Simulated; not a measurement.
Breaking the Si2–H6 bond in H6SiSn (SMILES [SiH3][SnH3]) (multiplicity 1 held, fragments rigid). Energies count from the point at 1.482 Å.
Geometry at that point (charge 0, multiplicity 1):
```xyz
8

Sn    -0.6178     0.0613    -0.0110
Si     1.9443    -0.1929     0.0348
H     -1.3153    -0.9768    -1.1819
H     -1.0669     1.6691    -0.3960
H     -1.2990    -0.3272     1.5121
H      2.3113    -1.5893     0.3693
H      2.5274     0.7126     1.0530
H      2.5132     0.1474    -1.2908
```

R- and RO- levels are restricted; in cc, def2 and unpolarised 6-31G sets they are followed outwards from rest. U- levels take the lowest unrestricted solution at each point, which mixes spins at long bonds. Active spaces are followed from a long bond inwards. Levels need not reach the same state.

Correlated levels freeze the cores. Filled d and f shells under p-block atoms count as core.

Codes used: the program with Gaussian orbitals.  In def2 rows elements past Kr take small-core potentials, without spin–orbit coupling.

| level | energy at R = 4.743 Å (eV) |
|---|---|
| R-HF/def2-SVP | 7.368 |
| U-HF/def2-SVP | 3.150 |
| R-MP2/def2-SVP | 5.191 |
| R-SCS-MP2/def2-SVP | 4.818 |
| R-CCSD/def2-SVP | 4.258 |
| CASSCF(2,2)/def2-SVP | 3.563 |
| SC-NEVPT2 on CASSCF(2,2)/def2-SVP | [?] |
| FIC-MRCISD on CASSCF(2,2)/def2-SVP | 3.829 |
| FIC-MRCISD+Q on CASSCF(2,2)/def2-SVP | 3.856 |

At this distance R-CCSD ends too high (4.258 eV against 3.856 eV from FIC-MRCISD+Q), as do the other R- levels: this is a failure of methods built on one closed-shell determinant at a broken bond, not the bond's true energy.

Problem. What belongs in the gaps?

Solution. 
- SC-NEVPT2 on CASSCF(2,2)/def2-SVP, energy at R = 4.743 Å (eV): 3.726

Doubts at one or more of the structures used: a restricted determinant that unrestricted orbitals would lower (R-HF/def2-SVP, R-MP2/def2-SVP, R-SCS-MP2/def2-SVP, R-CCSD/def2-SVP); a spin-contaminated determinant (U-HF/def2-SVP); other coupled-cluster roots lie near (R-CCSD/def2-SVP); T1 above 0.05 (R-CCSD/def2-SVP).
